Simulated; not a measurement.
The numbers below are computed, except where a source is named.
All-electron atom: the gallium ion Ga3+ in [Ar] 3d10.

Code: a radial shooting solver on a logarithmic mesh with Libxc functionals. Model: scalar-relativistic Kohn-Sham, PBE, spin-unpolarised, spherical densities, finite nucleus; Fermi nuclear charge, rms radius 3.9973 fm.

Energy parts (eV):
part                       energy
total                  -52838.866
kinetic                 53738.159
electron-nucleus      -126396.235
Hartree                 21852.479
exchange-correlation    -2033.270

Orbitals (lengths in bohr, moments of r in powers of bohr; <r^-3> diverges for s and p1/2):
1s: occ. 2; eigenvalue (eV) -10263.99; <r^4> 0.00002599; <r> 0.04860
2s: occ. 2; eigenvalue (eV) -1295.741; <r^4> 0.005434; <r> 0.2178
2p: occ. 6; eigenvalue (eV) -1132.327; <r^4> 0.004005; <r> 0.1907; <r^-3> 890.9
3s: occ. 2; eigenvalue (eV) -181.7635; <r^4> 0.3899; <r> 0.6519
3p: occ. 6; eigenvalue (eV) -132.4929; <r^4> 0.5148; <r> 0.6787; <r^-3> 117.6
3d: occ. 10; eigenvalue (eV) -52.4848; <r^4> 1.523; <r> 0.7873; <r^-3> 11.92
4s: occ. 0; eigenvalue (eV) -36.5746; <r^4> 28.44; <r> 1.957
4p: occ. 0; eigenvalue (eV) -27.2013; <r^4> 53.35; <r> 2.278; <r^-3> 10.22

The highest occupied level is 3d at -52.485 eV. For comparison, the ionisation energy in NIST's Atomic Spectra Database is 63.24 eV (measured). In exact Kohn-Sham theory the highest level is minus the ionisation energy, but local and semilocal functionals leave it too shallow, through self-interaction and a potential that decays too fast; potentials with the right tail come closer. The density falls to 0.001 e/bohr^3 at r = 2.58 bohr. The electron density at the nucleus is 2.853e+04 e/bohr^3 (large components only).

Time and hardware: the calculation behind this took 0.1 s on one thread (processor not recorded).
